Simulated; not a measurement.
The numbers below are computed, except where a source is named.
Removal energies from the astatine ion At11+, [Xe] 4f14 5d6, by Delta-SCF beside the eigenvalue of the level emptied. Level of theory: scalar-relativistic Kohn-Sham, PBEsol, spin-polarised, spherical densities, finite nucleus; Fermi nuclear charge, rms radius of each element as measured or else 0.836 A^(1/3) + 0.57 fm (a radial shooting solver on a logarithmic mesh with Libxc functionals). Open shells are filled with parallel spins first.

removed from,final configuration,Delta-SCF (eV),-eigenvalue (eV)
5d,[Xe] 4f14 5d5,213.66,203.28
5p,[Kr] 4d10 4f14 5s2 5p5 5d6,298.90,287.18
5s,[Kr] 4d10 4f14 5s1 5p6 5d6,372.77,360.00
4f,[Xe] 4f13 5d6,396.49,375.92

Time and hardware: 5 timed runs behind this took 0.33 to 0.34 s of wall time each (median 0.33 s), on one thread (processor not recorded).
